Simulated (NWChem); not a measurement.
System: CHCl₂NOSi; SMILES N1[Si](Cl)(Cl)OC=1

```xyz
7

Cl    -0.0188     1.1229     1.6755
Si    -0.0767    -0.0449     0.0000
Cl    -0.0188     1.1229    -1.6755
N     -1.1269    -1.4837     0.0000
C      0.0133    -2.1072     0.0000
O      1.1485    -1.3144     0.0000
H      0.1832    -3.2035     0.0000
```
Atoms are numbered in this order, from 1.

All runs: NWChem. Pople sets run with spherical d functions. All runs use the structure optimised with PBE-D3(BJ)/def2-SVP. B3LYP is NWChem's, with the RPA form of VWN correlation. Level: B3LYP/6-31G* with SMD (1 M gas to 1 M solution), gas-phase geometry. Reactions with the solvent are ignored.

Question: Order these by “dipole in solution (D)”, lowest first: toluene; acetonitrile; ethylene glycol; n-hexane.

Answer: n-hexane (1.04), toluene (1.10), ethylene glycol (1.25), acetonitrile (1.33)
